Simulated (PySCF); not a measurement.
C₃H₇OSi (doublet state).
Atom-mapped SMILES: `[CH2:1][C:2](=[CH2:3])[O:4][SiH3:5]` (hydrogens: H6, H7 on C1; H8, H9 on C3; H10, H11, H12 on Si5)

Geometry (GFN2-xTB, Å), atoms numbered from 1 in this order:
```
atom  x, y, z in Å
C1    -1.7754    0.7974    0.7047
C2    -0.7253    0.0796    0.1684
C3    -0.8809   -1.1644   -0.4000
O4     0.4917    0.6725    0.2303
Si5    1.9862    0.2544   -0.2427
H6    -1.6062    1.7649    1.1377
H7    -2.7716    0.4007    0.6969
H8    -1.8501   -1.6217   -0.4420
H9    -0.0444   -1.6976   -0.8089
H10    2.7068    1.4384    0.1954
H11    2.4280   -0.9720    0.4265
H12    2.0425    0.0470   -1.6923
```

The hyperfine couplings belong to this conformer and change with its torsions.

Level of theory: UKS B3LYP, pcH-1 on C H O Si, non-relativistic, mean-field spin-orbit, GIAO (PySCF). Isolated species at its GFN2-xTB geometry (one conformer only). Couplings are sensitive to structure, and on GFN2-xTB geometries they can be far from those on DFT ones. Stability of the SCF solution: not tested. ⟨S²⟩ is 0.777 where a pure state has 0.75.

Principal values of hyperfine tensors in MHz (contact, dipolar and spin–orbit terms together), for some of the nuclei:

```csv
atom,isotope,A1,A2,A3
C1,13C,1.73,3.32,165.34
C3,13C,1.67,3.38,150.90
C2,13C,-80.38,-39.38,-35.06
H7,1H,-65.37,-43.70,-16.81
H9,1H,-64.48,-40.08,-14.73
H8,1H,-59.01,-40.21,-15.84
O4,17O,-1.75,-0.10,10.55
Si5,29Si,0.16,0.83,1.14
```

Task: Split each tensor into its isotropic and traceless parts, and turn a_iso into mT with g = 2.0025.

Result: a_iso is a third of the trace, T = A − a_iso, and a(mT) = a(MHz)/(g × 13.996). The tensors hold a spin–orbit part: the run splits a_iso into a_FC + a_SO, and T includes its anisotropic share.

| atom | a_iso (MHz) | a_FC | a_SO | a_iso (mT) | T1 | T2 | T3 |
| --- | --- | --- | --- | --- | --- | --- | --- |
| C1 | 56.80 | 56.87 | -0.07 | 2.026 | -55.07 | -53.47 | 108.54 |
| C3 | 51.99 | 52.05 | -0.06 | 1.855 | -50.31 | -48.60 | 98.91 |
| C2 | -51.61 | -51.62 | 0.01 | -1.841 | -28.77 | 12.23 | 16.54 |
| H7 | -41.96 | -41.97 | 0.01 | -1.497 | -23.40 | -1.74 | 25.15 |
| H9 | -39.77 | -39.78 | 0.01 | -1.419 | -24.72 | -0.32 | 25.03 |
| H8 | -38.35 | -38.36 | 0.01 | -1.368 | -20.66 | -1.86 | 22.51 |
| O4 | 2.90 | 2.91 | -0.01 | 0.103 | -4.65 | -3.00 | 7.65 |
| Si5 | 0.71 | 0.72 | 0.00 | 0.025 | -0.55 | 0.12 | 0.43 |

Task: What spin density at the nucleus of O4 lies behind its contact coupling (g_N = -0.75752)?

Result: a_FC = (2μ0/3) gₑ μB g_N μN ρ(0)/(2S·h) = 800.24 MHz × g_N × ρ(0)/(2S), with ρ in bohr⁻³. With a_FC = 2.91 MHz and 2S = 1, ρ(0) = -0.004795 bohr⁻³. The nuclear moment is negative, so coupling and spin density have opposite signs.

Task: H6 (1H, g_N = 5.58569) isn't in the table. Its spin density at the nucleus is -0.009861 bohr⁻³. What is its contact coupling?

Result: By the same relation, a_FC = -44.1 MHz. Its full tensor has the principal values -70.86, -44.52, -16.83 MHz.

Task: Name the largest traceless tensor T of the table and describe it.

Result: C1: -55.1, -53.5, 108.5 MHz, axial, in the ratio −1:−1:+2, the form that spin in one p orbital centred on that nucleus gives.

Task: In a single crystal, with the field along each principal axis of the tensor of C1 in turn, what first-order splitting does this nucleus give (isotropic g, quadrupole terms neglected)?

Result: 2 lines (I = 1/2), spaced by |A_i|/(g × 13.996): 0.06, 0.12, 5.90 mT along the axes of A1, A2 and A3.

The PySCF run behind this (12 atoms in its input) took 30 s (wall time) on one thread of Arm Neoverse V1, with a peak memory of 0.79 GiB. The host was shared with other jobs, which can slow a run.
